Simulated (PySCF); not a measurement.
C4H5 (SMILES [CH-]=C1CC1), charge -1, singlet, geometry from GFN2-xTB.

PySCF was given this input:
```python
from pyscf import gto, scf, solvent

mol = gto.Mole()
mol.atom = '''
    C    -0.004777   -0.008469    0.427331
    C    -0.001740   -0.769514   -0.833853
    C     0.020257    0.754235   -0.884483
    C    -0.020486   -0.113090    1.733287
    H    -0.907818   -1.268940   -1.192104
    H     0.897518   -1.294348   -1.172425
    H     0.936283    1.226025   -1.251408
    H    -0.873917    1.251501   -1.271141
    H    -0.011584    0.906790    2.233392
'''
mol.basis = '6-31g'
mol.charge = -1
mol.spin = 0
mol.verbose = 3
mol.build()

mf = scf.RHF(mol)
mf.kernel()
```

**Question.** What does this run give for the Mulliken (on the basis functions themselves) charges in atom order, nuclear repulsion energy, HOMO energy?

**Answer.** 
```yaml
Mulliken (on the basis functions themselves) charges in atom order: C1 -0.23, C2 -0.31, C3 -0.34, C4 -0.40, H5 0.09, H6 0.09, H7 0.08, H8 0.08, H9 -0.06
nuclear_repulsion_energy: 101.4742 Eh
HOMO energy: -1.14 eV
```
